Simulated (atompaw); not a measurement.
## Pseudopotential generation for B: PAW (atompaw), PBEsol, scalar-relativistic.

```json
{"Element": "B", "Generator": "atompaw 4.2.0.5", "Type": "PAW", "Functional": "PBEsol", "Relativity": "scalar-relativistic", "Frozen core": "[He]", "Valence charge": "3", "Reference configuration": "2s2 2p0.75 (charge +0.25)", "Partial waves": "2s (bound): rc 2.40 bohr; 2s channel at -0.15 Ry: rc 0.40 bohr; 2p (bound): rc 2.40 bohr; 2p channel at 0.35 Ry: rc 2.35 bohr; 3d channel at -0.05 Ry: rc 2.40 bohr", "Local potential": "bessel scheme, radius 1.75 bohr", "Core correction": "smooth core density matched at 2.15 bohr", "Augmentation charge": "sinc compensation charge, radius 2.00 bohr; PAW radius 2.40 bohr; waves and projectors: custom polynom2 7 10 vanderbiltortho"}
```

Task: Does this generation succeed?

Result: No. atompaw 4.2.0.5 stopped with "atompaw: The overlap operator has at least one negative eigenvalue!": the overlap operator built from these waves and projectors is not positive definite.

Cost: the atompaw run behind this lasted 0.33 s of wall time on one thread (processor not recorded).
